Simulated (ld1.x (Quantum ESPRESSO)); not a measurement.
# Plane-wave convergence, TM potential for Mn

| Item | Value |
| --- | --- |
| Element | manganese |
| Generator | ld1.x (Quantum ESPRESSO) 7.5 |
| Type | norm-conserving Troullier–Martins (Kleinman–Bylander form) |
| Functional | PBE |
| Relativity | scalar-relativistic |
| Frozen core | [Ne] |
| Valence charge | 15 |
| Reference configuration | 3s2 3p6 3d5 4s2 4p0 |
| Partial waves | 3p (bound): rc 1.25 bohr; 3d (bound): rc 1.60 bohr; 3s (bound): rc 1.05 bohr |
| Local potential | the s channel |
| Core correction | none |

Occupied shells without a wave of their own: 4s. They enter only through the test configuration that unscreens the potential.

The pseudo-atom Hamiltonian at the reference potential is diagonalised in spherical Bessel functions j_l(qr) that vanish at 20 bohr, with q² up to the cutoff. All-electron valence levels (Ry): 3p -4.0125, 4p -0.1007, 3d -0.4976, 3s -6.3120, 4s -0.3754.

How do the lowest levels (Ry) of each channel move with the cutoff, and are there ghosts?

| cutoff (Ry) | p #1 | p #2 | d #1 | s #1 | s #2 | s #3 | f #1 | f #2 | Σ f·Δε (mRy) |
| --- | --- | --- | --- | --- | --- | --- | --- | --- | --- |
| 8 | -1.6449 | -0.0246 | 0.0532 | -5.6530 | -0.3125 | 0.0096 | 0.1098 | 0.2320 | 18429.3 |
| 18 | -3.1896 | -0.0693 | 0.0505 | -5.9556 | -0.3676 | 0.0035 | 0.1098 | 0.2320 | 8431.9 |
| 30 | -3.8405 | -0.0930 | 0.0354 | -6.0498 | -0.3699 | 0.0033 | 0.1098 | 0.2320 | 4258.6 |
| 50 | -4.0053 | -0.1017 | -0.3229 | -6.2687 | -0.3837 | 0.0020 | 0.1098 | 0.2320 | 1012.6 |
| 70 | -4.0120 | -0.1023 | -0.4775 | -6.2973 | -0.3872 | 0.0016 | 0.1098 | 0.2320 | 135.1 |
| 110 | -4.0124 | -0.1024 | -0.4974 | -6.3042 | -0.3875 | 0.0016 | 0.1098 | 0.2320 | 18.6 |
| 160 | -4.0125 | -0.1024 | -0.4976 | -6.3115 | -0.3880 | 0.0016 | 0.1098 | 0.2320 | 1.6 |
| 260 | -4.0125 | -0.1024 | -0.4977 | -6.3120 | -0.3880 | 0.0016 | 0.1098 | 0.2320 | 0.1 |
| 400 | -4.0125 | -0.1024 | -0.4977 | -6.3121 | -0.3880 | 0.0016 | 0.1098 | 0.2320 | 0.0 |

Result: no extra level below or beside the all-electron valence levels (p, d, s, f tested); 10 mRy is reached at 140 Ry and 1 mRy at 200 Ry.

Its largest configuration-test error is -907 meV.

Time and hardware: the run behind this took 1.6 s (wall time) on one thread (processor not recorded).
